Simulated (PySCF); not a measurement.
Eu(NCS)2 at several levels of theory

Computed with PySCF 2.14.0 (density fitting, no spin-orbit coupling) at the geometry relaxed with PBE0:

```xyz
7
Eu(NCS)2 (singlet in the valence; each metal's 4f electrons, 7 of them, lie in its core potential, out of spins and levels)
Eu    0.0000    0.0000   -0.6084
N     2.1820    0.0000    0.2694
C     3.2851    0.0000    0.7391
S     4.7543    0.0000    1.3534
N    -2.1820    0.0000    0.2694
C    -3.2851    0.0000    0.7391
S    -4.7543    0.0000    1.3534
```

| level | basis | state | HOMO (eV) | gap (eV) | charge on Eu1 (e) | population of f-type functions on Eu1 (polarisation alone where 4f lies in the core) | dipole about the centre of mass (D) | largest force component (eV/Å) |
| --- | --- | --- | --- | --- | --- | --- | --- | --- |
| PBE0 | Eu lcecp-0-SVP with ECP53, N def2-SVP, C def2-SVP, S def2-SVP | singlet | – | – | 1.15 | 0.03 | 7.38 | 0.01 |
| revPBE | the same | singlet | – | – | 1.03 | 0.02 | 7.03 | 1.50 |

In the lcecp rows the 4f levels are missing from HOMO and gap, and the state counts the valence alone.

Charges are Mulliken's, which hang on the basis. The relaxation used the grid (50, 194), these runs (75, 302) or, all-electron (x2c bases, spin-free X2C Hamiltonian), (99, 590).

**Question.** What does HF with Eu lcecp-0-SVP with ECP53, N def2-SVP, C def2-SVP, S def2-SVP give here?

**Answer.** state singlet, charge on Eu1 (e) 1.39, population of f-type functions on Eu1 (polarisation alone where 4f lies in the core) 0.02, dipole about the centre of mass (D) 8.17, largest force component (eV/Å) 3.22. Time: 6.7 s on 2 threads of AMD EPYC 7R43 64-Core Processor (Zen 3), on a shared host, from an already converged density.

An lcecp potential fixes the number of 4f electrons, so in runs with it no electron can move into or out of that shell.
